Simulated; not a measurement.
Name a neutral molecule of Al, C, Cl, N, Si and H with HOMO energy (ωB97M-V/def2-TZVPP) between -9.95 and -9.65 eV and size of the dipole moment (ωB97M-V/def2-TZVPP) between 1.00 and 1.30 D (PBE0-D4/def2-TZVP geometry).

`[NH2][AlH][CH]([SiH3])Cl` (-9.67 eV, 1.19 D); `[NH2][AlH][CH2][SiH2]Cl` (-9.93 eV, 1.05 D). Other molecules can fit too; these were computed, each in one conformer that needn't be the lowest.

Wall times of runs on species here: PBE0-D4/def2-TZVP relaxation (2 runs), 35 to 61 s each. They ran on 4 threads of Arm Neoverse V2 or Intel Xeon Platinum 8488C. Shared hosts; development build.
